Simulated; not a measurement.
Reactions of `O=CC([SiH3])=S`.

Computed with an electronic-structure code on PBE0-D4/def2-TZVP structures; ΔE is electronic, products minus reactants. CBS: MP2 limit from def2 TZ/QZ plus the TZ coupled-cluster correction, frozen cores. This one scheme is used for every species, atoms too. Functionals use def2-TZVPP. Open shells (•) are unrestricted, without spin–orbit coupling. Spin–orbit coupling would lower the free atoms: a little for C, O, S, Si. Bonds to Ge are less sure, by a few kJ/mol each and by 10 to 20 or more in all where they break to atoms, as the def2 sets lack core-valence functions. Scalar relativity is left out up to krypton. Each species was taken in one conformer, which may not be the lowest.

| reaction | PBE0-D4 (kJ/mol) | MP2/CBS(def2) (kJ/mol) | CCSD(T)/CBS(def2) (kJ/mol) |
| --- | --- | --- | --- |
| `O=CC([SiH3])=S` + H₂ → `[SiH3]C=S` + `C=O` | -5 | 0 | -9 |
| `O=CC([SiH3])=S` → 2 C• + 4 H• + O• + S• + Si• | 3341 | 3416 | 3335 |
| `O=CC([SiH3])=S` + CH₃SH → `CSC=O` + `[SiH3]C=S` | -22 | -16 | -15 |
| `O=CC([SiH3])=S` + NH₃ → `NC([SiH3])=S` + `C=O` | -27 | -10 | -9 |
| `O=CC([SiH3])=S` + `[NH2][GeH3]` → `[NH2][GeH2][CH]=O` + `[SiH3]C=S` | 33 | 36 | 30 |

Largest T1 diagnostic: 0.018, for `NC([SiH3])=S`.

Wall-clock times of runs on species here (2 to 9 atoms): PBE0-D4/def2-TZVPP single point (10 runs), 0.05 to 4.2 s each; PBE0-D4/def2-TZVP vibrational analysis (8 runs), 0.15 s to 2.5 min each. They ran on 2 to 4 threads of various AMD EPYC, Arm Neoverse and Intel Xeon processors (where recorded). Some hosts were shared, and the program was a development build.
